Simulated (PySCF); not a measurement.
# Vertical ionisation of several complexes

Computed with PySCF 2.14.0, TPSS, def2-SVP on the ligands and scalar-relativistic core potentials on the metal (def2; Stuttgart 1997 for actinides; CRENBL for Ra), no spin-orbit coupling, vacuum. One electron is taken off at the relaxed geometry; the lower of the one or two spin states computed is given. Charges are Mulliken's.

```tsv
compound	state	point group	M–first ligand (Å)	ionisation energy (eV)	−ε(HOMO) (eV)	state after	change of charge on M (e)	spin on M after (e)
Ra(CCH)2	singlet	C2v	2.712	7.68	5.21	doublet	0.30	-0.02
TlF3	singlet	C2v	2.038	12.31	8.61	doublet	0.34	-0.02
OsH8	singlet	C4v	1.649	10.72	7.68	doublet	0.14	-0.01
ThO2(NH3)4	singlet	C4h	1.986	5.05	2.14	doublet	0.60	0.28
Au(SH)(H2O)	singlet	Cs	2.266	8.04	4.77	doublet	0.39	0.17
```

Question: What follows for compound PbI2, state singlet, point group C2v, M–first ligand (Å) 2.852?

Answer: ionisation energy (eV): 8.80, −ε(HOMO) (eV): 6.23, state after: doublet, change of charge on M (e): 0.20, spin on M after (e): -0.06.

One start shape was tried for each compound. Distances are means of the shortest metal–ligand contacts. Open shells may have lower solutions than those found. Not shown here to be minima: Ra(CCH)2, TlF3, OsH8, PbI2, ThO2(NH3)4, Au(SH)(H2O). Where the spin on M lies well between 0 and 1 the hole is shared, which such functionals overdo.

Time and hardware: 18 timed runs behind this (inputs of 3 to 19 atoms) took 3.4 s to 6.7 min of wall time each (median 35 s), on 2 to 4 threads of various AMD EPYC, Arm Neoverse and Intel Xeon processors. The hosts were shared with other jobs.
